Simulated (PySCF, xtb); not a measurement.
CH4Cl2OSi, SMILES C[Si](O)(Cl)Cl. Other conformers were not sampled.

Harmonic wavenumbers (cm⁻¹) from GFN2-xTB (xtb) at its own minimum, in rising order: 78, 136, 136, 194, 206, 237, 243, 430, 499, 740, 784, 839, 840, 919, 1378, 1464, 1466, 3045, 3051, 3054, 3628.

What does PySCF with PBE-D3(BJ)/def2-SVP give at its own minimum? (The exact figures need the calculation; the answer reports its results.)

130, 150, 162, 223, 228, 269, 301, 466, 559, 724, 750, 785, 836, 919, 1226, 1374, 1375, 2989, 3095, 3101, 3761. Paired by order, the mean absolute difference is 50 cm⁻¹ and the zero-point energies are 33.4 and 33.5 kcal/mol.
